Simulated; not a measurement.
Rh23+, 22 electrons, occupied as [Ar] 3d4. Calculated with a radial shooting solver on a logarithmic mesh with Libxc functionals: scalar-relativistic Kohn-Sham, SCAN, spin-polarised, spherical densities, finite nucleus; open shells are filled with parallel spins first (spin-orbit coupling, left out, can overturn this in heavy ions); meta-GGA in the generalised Kohn-Sham scheme; Fermi nuclear charge, rms radius 4.4945 fm.

Unscreened Slater integrals over Kohn-Sham orbitals (eV). They are taken over the spin-up orbitals.

\begin{tabular}{lr}
integral & value \\ \hline
F0(3d,3d) & 75.684 \\
F2(3d,3d) & 38.626 \\
F4(3d,3d) & 24.864 \\
F0(3d,3p) & 71.007 \\
F2(3d,3p) & 34.421 \\
G1(3d,3p) & 38.001 \\
G3(3d,3p) & 25.019 \\
F0(3d,3s) & 70.230 \\
G2(3d,3s) & 28.755 \\
F0(3d,2p) & 97.088 \\
F2(3d,2p) & 27.387 \\
G1(3d,2p) & 24.589 \\
G3(3d,2p) & 14.128 \\
F0(3p,3p) & 68.221 \\
F2(3p,3p) & 34.457 \\
F0(3p,3s) & 67.500 \\
G1(3p,3s) & 44.179 \\
F0(3p,2p) & 90.808 \\
F2(3p,2p) & 21.793 \\
G0(3p,2p) & 8.6423 \\
G2(3p,2p) & 9.3955 \\
F0(3s,3s) & 66.940 \\
F0(3s,2p) & 88.044 \\
G1(3s,2p) & 8.5657 \\
F0(2p,2p) & 201.42 \\
F2(2p,2p) & 95.526 \\
\end{tabular}

Derived for the open shells (J is the average intra-shell exchange parameter used in DFT+U). 3d: Racah B = F2/49 - 5 F4/441 = 0.5064 eV, C = 35 F4/441 = 1.973 eV, C/B = 3.90, F4/F2 = 0.644, J = (F2 + F4)/14 = 4.535 eV.

Time and hardware: the run behind this took 0.11 s of wall time on one thread (processor not recorded).
